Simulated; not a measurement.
Input:
A basis named .json is the Basis Set Exchange file of that set.

Input:
```yaml
crystal:
  periodic: [false, false, false]
  atoms:
    - {symbol: Zn, position_ang: [-0.35662410, -0.64163584, -0.28468032]}
    - {symbol: S, position_ang: [0.57711211, 1.17392582, 0.45907469]}
    - {symbol: H, position_ang: [1.46492907, 0.46626226, 1.19521433]}
basis:
  gaussian:
    orbitals: def2-QZVPP.json
    fitting: {mean_field: def2-universal-jkfit, correlation: def2-QZVPP-RIFIT.json}
total_charge: 1
magnetization: {spin_polarized: false}
correlation: {method: mp2, electrons: outside_noble_gas}
```

Which total energy does the run end on?

-2176.40950 Eh (RI-MP2/def2-QZVPP). The basis has 200 functions.
